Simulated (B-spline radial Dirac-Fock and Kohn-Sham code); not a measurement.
# Form factor and incoherent scattering function of Am⁵⁹⁺

System: Am⁵⁹⁺, [Ar] 3d10 4s2 4p6.

The computed values come from a B-spline atomic structure program: Dirac-Fock orbitals of the configuration average with a finite nucleus. f₀ is the Fourier transform of the spherical electron density, S the Waller-Hartree incoherent function, and s = sin θ/λ.

```
s (Å⁻¹)      f₀       S
      0  36.000   0.000
   0.04  35.986   0.014
   0.06  35.970   0.031
   0.07  35.959   0.042
   0.09  35.931   0.069
   0.12  35.878   0.122
   0.15  35.810   0.189
   0.19  35.696   0.302
   0.24  35.518   0.477
    0.3  35.251   0.736
   0.39  34.751   1.214
   0.49  34.065   1.853
   0.62  32.993   2.813
   0.79  31.348   4.209
   1.01  28.960   6.105
   1.28  25.908   8.392
   1.63  22.194  11.145
   2.07  18.353  14.155
   2.64  14.709  17.227
   3.35  11.414  20.172
   4.26   8.310  23.284
   5.42   6.003  26.393
    6.9   4.769  29.141
```

f₀ starts at the number of electrons, 36, and has fallen to half at s ≈ 2.13 Å⁻¹. The sum of ⟨r²⟩ over the electrons is 1.150 bohr².
